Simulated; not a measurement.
CH4ClFOSi can be A, `CO[SiH](F)Cl`, or B, `O[SiH](F)CCl`.

Program: an electronic-structure code. Geometries: PBE0-D4/def2-TZVP. ΔE: electronic, gas phase. CCSD(T)/CBS is the MP2 limit (def2-TZVPP, def2-QZVPP) plus CCSD(T) − MP2 in def2-TZVPP, frozen cores. Functionals use def2-TZVPP. B3LYP here is the variant with VWN-RPA as its local correlation; programs differ in this. Each species was taken in one conformer, which may not be the lowest.

Task: Which is lower in electronic energy at CCSD(T)/CBS, and by how much? (Estimate.)

Result: Computed: A, by 19.2 kcal/mol.

Task: Give E(B) − E(A) in kcal/mol with HF/def2-TZVPP, CCSD/def2-TZVPP, BLYP-D4, ωB97M-V, CCSD(T)/def2-SVP, B2PLYP, B3LYP. (Best estimate.)

Result: The calculation gave: HF/def2-TZVPP 23.8, CCSD/def2-TZVPP 20.1, BLYP-D4 19.8, ωB97M-V 19.7, CCSD(T)/def2-SVP 23.2, B2PLYP 20.4, B3LYP 20.6. None reverses the order clearly.

Task: Does the order hold for the free energy at 298.15 K (harmonic terms from PBE0-D4)? (Estimate.)

Result: the program gave: Yes: G(B) − G(A) = +18.6 kcal/mol, for one conformer each.

Largest T1 diagnostic: 0.011.

From BLYP to BHLYP (50 % exact exchange), in def2-TZVPP and without D4, E(B) − E(A) moves by +1.7 kcal/mol. In def2-TZVPP, CCSD(T) changes the Hartree–Fock value by −4.2 kcal/mol (the triples alone add −0.5 kcal/mol) and MP2 changes it by −4.1 kcal/mol.

Wall times of runs on species here (9 atoms): BLYP-D4/def2-TZVPP single point (2 runs), 0.9 to 1.9 s each; B97M-V/def2-TZVPP single point (2 runs), 3.4 to 8 s each; MP2/def2-QZVPP single point (2 runs), 8.5 to 16 s each; PBE0-D4/def2-TZVP vibrational analysis (2 runs), 58 s to 2 min each. They ran on 4 threads of Arm Neoverse V1 or Intel Xeon 6975P-C (where recorded). Some hosts were shared with other jobs. The program was a development build.
